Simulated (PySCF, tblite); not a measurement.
Isomers of C7H9O (doublet state), one GFN2-xTB conformer each. Single-point energies are computed at B3LYP/pcH-1 (PySCF, gas phase, no added dispersion term), electronic only. GFN2-xTB treats the open shell by occupation alone, and not every SCF solution was tested for stability.

| SMILES | GFN2-xTB relative energy (kJ/mol) |
| --- | --- |
| CCO[C]1C=CC=C1 | 19.5 |
| C=CC1(C=C)C[CH]O1 | 257.4 |
| C=C[C]1CCCC1=O | 0.0 |
| C=CC1(C=C)[CH]CO1 | 287.8 |
| OC[C@@]12[CH][C@H]3[C@@H](C1)[C@H]32 | 238.3 |

Conformers: `[CH3:1][CH2:2][O:3][C:4]1[CH:5]=[CH:6][CH:7]=[CH:8]1` (doublet state) with C1–C2–O3–C4 -78°, C2–O3–C4–C5 -4°; `[CH2:1]=[CH:2][C:3]1([CH:4]=[CH2:5])[CH2:6][CH:7][O:8]1` (doublet state) with C1–C2–C3–C4 122°, C2–C3–C4–C5 -120°; `[CH2:1]=[CH:2][C:3]1[CH2:4][CH2:5][CH2:6][C:7]1=[O:8]` (doublet state) with C1–C2–C3–C4 0°, C2–C3–C4–C5 -164°, C3–C4–C5–C6 -27°, C4–C5–C6–C7 28°, C5–C6–C7–O8 163°; `[CH2:1]=[CH:2][C:3]1([CH:4]=[CH2:5])[CH:6][CH2:7][O:8]1` (doublet state) with C1–C2–C3–C4 -119°, C2–C3–C4–C5 122°; `[OH:1][CH2:2][C@@:3]12[CH:4][C@H:5]3[C@@H:6]([CH2:7]1)[C@@H:8]23` (doublet state) with H–O1–C2–C3 58°, O1–C2–C3–C4 170°.

What does B3LYP/pcH-1 give for the same structures?

```json
{"SMILES": "C=C[C]1CCCC1=O", "B3LYP/pcH-1 E (Eh)": "-347.36784", "B3LYP/pcH-1 (kJ/mol)": "0.0", "GFN2-xTB (kJ/mol)": "0.0", "point group": "C1"}
{"SMILES": "CCO[C]1C=CC=C1", "B3LYP/pcH-1 E (Eh)": "-347.34087", "B3LYP/pcH-1 (kJ/mol)": "70.8", "GFN2-xTB (kJ/mol)": "19.5", "point group": "C1"}
{"SMILES": "C=CC1(C=C)C[CH]O1", "B3LYP/pcH-1 E (Eh)": "-347.26805", "B3LYP/pcH-1 (kJ/mol)": "262.0", "GFN2-xTB (kJ/mol)": "257.4", "point group": "–"}
{"SMILES": "C=CC1(C=C)[CH]CO1", "B3LYP/pcH-1 E (Eh)": "-347.25581", "B3LYP/pcH-1 (kJ/mol)": "294.1", "GFN2-xTB (kJ/mol)": "287.8", "point group": "C1"}
{"SMILES": "OC[C@@]12[CH][C@H]3[C@@H](C1)[C@H]32", "B3LYP/pcH-1 E (Eh)": "-347.23051", "B3LYP/pcH-1 (kJ/mol)": "360.6", "GFN2-xTB (kJ/mol)": "238.3", "point group": "C1"}
```

Both levels put the same isomer lowest; measured from each level's own lowest isomer, the values differ by up to 122.3 kJ/mol (OC[C@@]12[CH][C@H]3[C@@H](C1)[C@H]32: 238.3 against 360.6). As drawn, the highest has a three-membered ring, a four-membered ring and an O–H bond, which the lowest lacks.

What happens when harmonic zero-point energies from GFN2-xTB frequencies are added?

```tsv
SMILES	ZPE (kJ/mol)	electronic (kJ/mol)	with ZPE (kJ/mol)
C=C[C]1CCCC1=O	363.5	0.0	0.0
CCO[C]1C=CC=C1	363.6	70.8	70.9
C=CC1(C=C)C[CH]O1	354.5	262.0	253.0
C=CC1(C=C)[CH]CO1	351.0	294.1	281.7
OC[C@@]12[CH][C@H]3[C@@H](C1)[C@H]32	362.9	360.6	360.0
```

The zero-point energies span 12.6 kJ/mol. The order is unchanged.

Wall-clock times with 17 atoms in the input: PySCF (5 runs), 72 s to 2.8 min each. They ran on one thread of various Arm Neoverse and Intel Xeon processors. The hosts were shared with other jobs.
